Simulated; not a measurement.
Values are calculated unless marked as measured or tabulated.
All-electron atom: Al3+ in [Ne] (the NIST ground configuration).

Code: a radial shooting solver on a logarithmic mesh with Libxc functionals. Model: non-relativistic Kohn-Sham, PBE, spin-polarised, spherical densities, point nucleus.

Energy parts (eV):
| part | energy |
|---|---|
| total | -6537.925 |
| kinetic | 6528.509 |
| electron-nucleus | -15267.351 |
| Hartree | 2681.917 |
| exchange-correlation | -481.001 |

Orbitals (lengths in bohr, moments of r in powers of bohr):
orbital,occ.,eigenvalue (eV),<r>
1s,2,-1543.253,0.1205
2s,2,-142.1482,0.6248
2p,6,-104.1345,0.5978

The highest occupied level is 2p at -104.13 eV. For comparison, the ionisation energy in NIST's Atomic Spectra Database is 119.99 eV (measured). In exact Kohn-Sham theory the highest level is minus the ionisation energy, but local and semilocal functionals leave it too shallow, through self-interaction and a potential that decays too fast; potentials with the right tail come closer.

The calculation behind this took 0.05 s on one thread (processor not recorded).
